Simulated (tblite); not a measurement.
Compound: C2H11GeNSi2.
Bonds: C1–C2 (double), C2–Ge3, Ge3–N4, N4–Si5, N4–Si6. Hydrogens: H7, H8 on C1; H9 on C2; H10, H11 on Ge3; H12, H13, H14 on Si5; H15, H16, H17 on Si6.

Computed with GFN2-xTB (tblite), gas phase: L-BFGS steps from a force-field or distance-geometry start until the largest atomic force falls under 0.01 eV/Å.

Step 4: E = -495.2111 eV
```
atom  x, y, z in Å  |  force x, y, z in eV/Å
C1      3.0769   -0.6124   -0.0046   -0.160   0.237   0.066
C2      2.1408    0.3278    0.0524    0.288  -0.250   0.008
Ge3     0.5527    0.1153   -1.0434   -0.230   0.255   0.554
N4     -0.9369    0.0655    0.0909   -0.002   0.069  -0.280
Si5    -1.9613   -1.3454    0.0575    0.037   0.074  -0.117
Si6    -1.4972    1.5618    0.7945    0.037  -0.070  -0.244
H7      3.9893   -0.5621    0.5656    0.093  -0.076   0.028
H8      2.9328   -1.4662   -0.6491    0.153  -0.053   0.052
H9      2.2838    1.1808    0.7045   -0.075  -0.018  -0.058
H10     0.5011    1.2459   -2.0406   -0.242   0.050  -0.063
H11     0.6632   -1.1980   -1.7420   -0.089  -0.162  -0.155
H12    -2.6612   -1.4151    1.3252   -0.077   0.035   0.237
H13    -1.1670   -2.5621   -0.1168    0.139   0.056  -0.047
H14    -2.9417   -1.2438   -1.0280   -0.016   0.005  -0.091
H15    -2.1435    2.4290   -0.2102    0.095  -0.084   0.025
H16    -0.3790    2.2698    1.4087    0.189   0.026  -0.040
H17    -2.4597    1.2211    1.8254   -0.140  -0.093   0.126
```

Step 5: E = -495.2356 eV
```
atom  x, y, z in Å  |  force x, y, z in eV/Å
C1      3.0813   -0.6078    0.0017   -0.135   0.173   0.036
C2      2.1403    0.3296    0.0531    0.366  -0.288   0.063
Ge3     0.5398    0.1197   -1.0361   -0.081   0.190   0.452
N4     -0.9581    0.0692    0.0736    0.048   0.055  -0.171
Si5    -1.9694   -1.3515    0.0575    0.055   0.102  -0.031
Si6    -1.4958    1.5633    0.7959    0.025  -0.113  -0.094
H7      4.0027   -0.5823    0.5621    0.003   0.102   0.081
H8      2.9555   -1.4673   -0.6369    0.010  -0.070  -0.038
H9      2.2819    1.1844    0.7057   -0.081  -0.046  -0.081
H10     0.4813    1.2446   -2.0405   -0.218   0.058  -0.037
H11     0.6549   -1.1915   -1.7437   -0.090  -0.143  -0.130
H12    -2.6619   -1.4085    1.3377   -0.022   0.010   0.099
H13    -1.1536   -2.5560   -0.1219    0.079   0.076  -0.022
H14    -2.9385   -1.2392   -1.0353   -0.058  -0.035  -0.081
H15    -2.1362    2.4204   -0.2120    0.044   0.005  -0.021
H16    -0.3652    2.2715    1.4024    0.083  -0.041  -0.067
H17    -2.4660    1.2134    1.8266   -0.028  -0.036   0.043
```

Step 6: E = -495.2472 eV
```
atom  x, y, z in Å  |  force x, y, z in eV/Å
C1      3.0842   -0.6057    0.0052    0.001   0.001   0.005
C2      2.1437    0.3281    0.0548    0.228  -0.181   0.076
Ge3     0.5322    0.1248   -1.0246    0.069   0.061   0.198
N4     -0.9680    0.0721    0.0619    0.011   0.030  -0.058
Si5    -1.9727   -1.3529    0.0570    0.023   0.076   0.014
Si6    -1.4947    1.5621    0.7952    0.005  -0.079   0.024
H7      4.0092   -0.5905    0.5616   -0.023   0.177   0.105
H8      2.9672   -1.4686   -0.6310   -0.054  -0.055  -0.061
H9      2.2795    1.1853    0.7047   -0.055  -0.037  -0.057
H10     0.4672    1.2450   -2.0410   -0.196   0.033   0.019
H11     0.6490   -1.1902   -1.7467   -0.097  -0.032  -0.055
H12    -2.6624   -1.4050    1.3456    0.026   0.003  -0.006
H13    -1.1454   -2.5514   -0.1249    0.040   0.096  -0.007
H14    -2.9379   -1.2375   -1.0403   -0.056  -0.052  -0.049
H15    -2.1317    2.4161   -0.2133    0.019   0.046  -0.043
H16    -0.3568    2.2714    1.3980    0.013  -0.085  -0.086
H17    -2.4696    1.2089    1.8278    0.047  -0.003  -0.017
```

Q: Estimate the geometry and energy of step 7. (The exact step hangs on the optimiser's Hessian estimate; all steps are aligned on step 6, rigid shifts and turns removed.)

A: E = -495.2531 eV, largest force 0.204 eV/Å
```
atom  x, y, z in Å  |  force x, y, z in eV/Å
C1      3.0868   -0.6063    0.0066    0.104  -0.115  -0.006
C2      2.1483    0.3250    0.0569    0.061  -0.063   0.059
Ge3     0.5304    0.1282   -1.0154    0.138  -0.027  -0.007
N4     -0.9716    0.0739    0.0558   -0.023   0.010   0.012
Si5    -1.9735   -1.3519    0.0568   -0.017   0.039   0.012
Si6    -1.4942    1.5602    0.7948   -0.017  -0.017   0.054
H7      4.0112   -0.5903    0.5634   -0.008   0.175   0.105
H8      2.9709   -1.4700   -0.6297   -0.058  -0.042  -0.052
H9      2.2775    1.1849    0.7031   -0.019  -0.023  -0.024
H10     0.4575    1.2458   -2.0408   -0.175   0.006   0.067
H11     0.6446   -1.1905   -1.7490   -0.099   0.054   0.003
H12    -2.6623   -1.4035    1.3490    0.048   0.003  -0.052
H13    -1.1412   -2.5476   -0.1262    0.025   0.104   0.000
H14    -2.9388   -1.2379   -1.0433   -0.038  -0.057  -0.016
H15    -2.1293    2.4152   -0.2145    0.017   0.047  -0.034
H16    -0.3529    2.2698    1.3945   -0.009  -0.099  -0.088
H17    -2.4703    1.2069    1.8282    0.069   0.005  -0.035
```

The energy changes by -0.0059 eV. The first-order estimate −F·Δx gives -0.0082 eV and the mean of the old and new forces, exact on a quadratic surface, -0.0059 eV. The step makes an angle of 46° with the force vector and moves no atom by more than 0.010 Å.

What follows is the cost of the whole relaxation. The run took 0.66 s wall on an AMD EPYC 7R43 with one thread, on a shared host.
